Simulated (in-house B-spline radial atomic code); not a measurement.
Successive ionisation energies of nobelium; each step leads to the configuration of the next row (after the last: bare). Dirac energy differences include first-order Breit, QED and recoil terms. NIST's values go from ground level to ground level; the uncertainty of those that are theory runs from under 0.1 % in few-electron ions to several per cent in heavy many-electron ones. Computed with a radial B-spline atomic code at the basis-set limit: Dirac-Hartree-Fock, average of the configuration, finite nuclei.

```csv
ion,configuration,ionisation energy (eV),tabulated value (eV),tabulated kind,computed minus tabulated (eV),highest orbital,largest mean radius (bohr)
No86+,[Ne] 3s2 3p4,13388.3,12800,tabulated theory,588,3p3/2,0.12695
No87+,[Ne] 3s2 3p3,13581.8,12980,tabulated theory,602,3p3/2,0.12646
No88+,[Ne] 3s2 3p2,13776.4,15000,tabulated theory,-1224,3p3/2,0.12599
No89+,[Ne] 3s2 3p1,13972.1,15200,tabulated theory,-1228,3p3/2,0.12551
No90+,[Ne] 3s2,15628.5,15600,tabulated theory,29,3s1/2,0.11714
No91+,[Ne] 3s1,15838.0,15800,tabulated theory,38,3s1/2,0.11677
No92+,[He] 2s2 2p6,33897.3,31700,tabulated theory,2197,2p3/2,0.048757
No93+,[He] 2s2 2p5,34430.0,32200,tabulated theory,2230,2p3/2,0.048505
No94+,[He] 2s2 2p4,34966.9,32700,tabulated theory,2267,2p3/2,0.048256
No95+,[He] 2s2 2p3,35507.8,33200,tabulated theory,2308,2p3/2,0.048009
No96+,[He] 2s2 2p2,36052.9,40500,tabulated theory,-4447,2p3/2,0.047765
No97+,[He] 2s2 2p1,36602.2,41200,tabulated theory,-4598,2p3/2,0.047523
No98+,[He] 2s2,42065.2,42100,tabulated theory,-35,2s1/2,0.046271
No99+,[He] 2s1,42614.9,42632,tabulated theory,-17,2s1/2,0.046104
No100+,1s2,166048.5,166050,tabulated theory,-2,1s1/2,0.01156
No101+,1s1,168802.8,168804,tabulated theory,-1,1s1/2,0.011499
```

Question: Where is the largest jump?

Answer: From No99+ to No100+, by a factor of 3.90 (42615 to 166050 eV); the highest orbital goes from 2s1/2 to 1s1/2.

Where a p, d or f electron is removed, the computed value is a mean over both j, so it misses the tabulated one by a part of the spin-orbit splitting; averaging over terms and missing correlation add to the gap, relatively most at low charge.

Cost: 16 timed runs behind this needed 0.12 to 0.63 s of wall time each (median 0.36 s), on one thread (processor not recorded).
